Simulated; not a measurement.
Values are calculated unless marked as measured or tabulated.
Valence configurations of the lawrencium ion Lr3+ (all share [Rn]). Level of theory: scalar-relativistic Kohn-Sham, LDA (Slater exchange, Perdew-Wang correlation), spin-polarised, spherical densities, point nucleus; open shells are filled with parallel spins first (spin-orbit coupling, left out, can overturn this in heavy ions) (a radial shooting solver on a logarithmic mesh with Libxc functionals). Energies are relative to 5f14; eigenvalues in eV for spin up.

valence	E (eV)	moment (Bohr magnetons)	e(5f)	e(6d)	e(7p)	e(7s)
5f14	0.000	0	-37.828	-	-	-
5f13.5 7p0.5	10.758	1	-42.500	-	-19.423	-
5f13 7s1	14.140	2	-45.471	-	-	-28.547
5f13 6d1	15.244	2	-43.494	-26.195	-	-
5f13 7p1	22.925	2	-47.220	-	-20.751	-
5f12 6d2	33.345	4	-49.238	-28.183	-	-
5f12 7p2	52.110	4	-56.821	-	-22.974	-
5f11.5 7p2.5	69.265	5	-61.699	-	-23.980	-
5f10 6d2 7p2	102.76	8	-68.802	-37.255	-24.130	-
5f10.5 7p3.5	109.96	6	-71.677	-	-25.716	-

NIST lists [Rn] 5f14 as the ground configuration; this level of theory agrees among the configurations tried. The energies are those of spherical high-spin densities, not of single terms.

Cost: 10 timed runs behind this took 0.49 to 0.53 s of wall time each (median 0.52 s), on one thread (processor not recorded).
